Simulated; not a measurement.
Results of a calculation; reference values are marked as such.
Po+, configuration [Hg] 6p3.

Code: a radial shooting solver on a logarithmic mesh with Libxc functionals. Model: non-relativistic Kohn-Sham, LDA (Slater exchange, Perdew-Wang correlation), spin-polarised, spherical densities, point nucleus; open shells are filled with parallel spins first (spin-orbit coupling, left out, can overturn this in heavy ions); relativity is left out, which matters for an element this heavy.

Energy parts (eV):
part                       energy
total                  -562484.36
kinetic                 562309.36
electron-nucleus      -1337258.05
Hartree                 222468.30
exchange-correlation    -10003.96

Orbitals (lengths in bohr, moments of r in powers of bohr; <r^-3> diverges for s and p1/2):
1s up: occ. 1; eigenvalue (eV) -83030.01; <r> 0.01802
1s down: occ. 1; eigenvalue (eV) -83029.95; <r> 0.01802
2s up: occ. 1; eigenvalue (eV) -14084.13; <r> 0.07571
2s down: occ. 1; eigenvalue (eV) -14084.11; <r> 0.07571
2p up: occ. 3; eigenvalue (eV) -13580.63; <r^-3> 21140; <r> 0.06390
2p down: occ. 3; eigenvalue (eV) -13580.59; <r^-3> 21140; <r> 0.06390
3s up: occ. 1; eigenvalue (eV) -3403.872; <r> 0.1901
3s down: occ. 1; eigenvalue (eV) -3403.841; <r> 0.1901
3p up: occ. 3; eigenvalue (eV) -3162.094; <r^-3> 4677; <r> 0.1807
3p down: occ. 3; eigenvalue (eV) -3162.058; <r^-3> 4677; <r> 0.1807
3d up: occ. 5; eigenvalue (eV) -2709.232; <r^-3> 841.1; <r> 0.1572
3d down: occ. 5; eigenvalue (eV) -2709.199; <r^-3> 841.1; <r> 0.1572
4s up: occ. 1; eigenvalue (eV) -781.7575; <r> 0.4135
4s down: occ. 1; eigenvalue (eV) -781.7004; <r> 0.4135
4p up: occ. 3; eigenvalue (eV) -674.5134; <r^-3> 1143; <r> 0.4153
4p down: occ. 3; eigenvalue (eV) -674.4532; <r^-3> 1144; <r> 0.4153
4d up: occ. 5; eigenvalue (eV) -475.6526; <r^-3> 184.8; <r> 0.4174
4d down: occ. 5; eigenvalue (eV) -475.5898; <r^-3> 184.8; <r> 0.4174
4f up: occ. 7; eigenvalue (eV) -204.4430; <r^-3> 43.54; <r> 0.4204
4f down: occ. 7; eigenvalue (eV) -204.3766; <r^-3> 43.55; <r> 0.4204
5s up: occ. 1; eigenvalue (eV) -145.1739; <r> 0.9020
5s down: occ. 1; eigenvalue (eV) -145.0130; <r> 0.9016
5p up: occ. 3; eigenvalue (eV) -107.8451; <r^-3> 228.1; <r> 0.9606
5p down: occ. 3; eigenvalue (eV) -107.6607; <r^-3> 228.4; <r> 0.9596
5d up: occ. 5; eigenvalue (eV) -46.1544; <r^-3> 26.34; <r> 1.158
5d down: occ. 5; eigenvalue (eV) -45.7989; <r^-3> 26.61; <r> 1.151
6s up: occ. 1; eigenvalue (eV) -21.8036; <r> 2.256
6s down: occ. 1; eigenvalue (eV) -20.1464; <r> 2.250
6p up: occ. 3; eigenvalue (eV) -13.8254; <r^-3> 24.55; <r> 2.660
6p down: occ. 0; eigenvalue (eV) -12.1383; <r^-3> 24.32; <r> 2.701

The highest occupied level is 6p up at -13.825 eV. For comparison, the ionisation energy in NIST's Atomic Spectra Database is 19 eV (semi-empirical). In exact Kohn-Sham theory the highest level is minus the ionisation energy, but local and semilocal functionals leave it too shallow, through self-interaction and a potential that decays too fast; potentials with the right tail come closer. The spin density at the nucleus is -1.263 e/bohr^3 (1s -0.105, 2s 0.016, 3s 0.017, 4s -0.031, 5s -0.101, 6s -1.059). Spin moment in Bohr magnetons: 3. Virial ratio -V/T = 2.00031.

Timing: the run behind this needed 0.26 s of wall time on one thread (processor not recorded).
